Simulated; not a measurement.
Reaction (redistribution): `NB(F)Cl` + `B[CH2][SnH2][CH3]` → `[CH3][SnH2][B](N)F` + `BCCl`

Program: an electronic-structure code. Geometries: PBE0-D4/def2-TZVP. ΔE: electronic, gas phase. CCSD(T)/CBS is the MP2 limit (def2-TZVPP, def2-QZVPP) plus CCSD(T) − MP2 in def2-TZVPP, frozen cores. Functionals use def2-TZVPP. def2 core potentials past Kr. For Sn outer-core shells are correlated without core-valence functions, which leaves a few kJ/mol of doubt a bond. Each species was taken in one conformer, which may not be the lowest.

| level | ΔE (kJ/mol) | difference from CCSD(T)/CBS |
| --- | --- | --- |
| PBE-D4 | 174.7 | -8.6 |
| ωB97M-V | 179.5 | -3.8 |
| PBE | 172.3 | -11.0 |
| HF/def2-TZVPP | 170.9 | -12.4 |
| CCSD(T)/def2-TZVPP | 184.2 | 0.9 |
| HF/def2-QZVPP | 171.0 | -12.3 |
| MP2/def2-QZVPP | 194.6 | 11.3 |
| HF/CBS(def2) | 171.1 | -12.2 |
| MP2/CBS(def2) | 194.1 | 10.8 |
| CCSD/CBS(def2) | 180.6 | -2.7 |
| CCSD(T)/CBS | 183.3 | 0 |

Largest T1 diagnostic among the species: 0.013.

The D4 term adds +3.9 kJ/mol with B3LYP and +2.0 kJ/mol with PBE0; it sums over pairs of atoms, weighted by their polarisabilities, and B3LYP, whose exchange is more repulsive, gets the larger term. From PBE to PBE0 (25 % exact exchange), in def2-TZVPP and without D4, ΔE moves by +4.2 kJ/mol.

B3LYP here is the variant with VWN-RPA as its local correlation; programs differ in this.

CCSD(T)/CBS has its own doubt, a few kJ/mol and more with outer-core shells, so smaller differences from it don't rank the levels.

Wall-clock times of runs on species here (6 to 13 atoms): PBE-D4/def2-TZVPP single point (4 runs), 1.6 to 7 s each on 2 to 4 threads; B97M-V/def2-TZVPP single point (2 runs), 6 to 6.5 s each on 2 threads; PBE0-D4/def2-TZVP relaxation (4 runs), 13 s to 2.1 min each on 2 to 4 threads; CCSD(T)/def2-TZVPP single point (4 runs), 17 s to 14 min each on 2 to 4 threads. They ran on AMD EPYC 7571 or Arm Neoverse V1 (where recorded). Some hosts were shared, and the program was a development build.
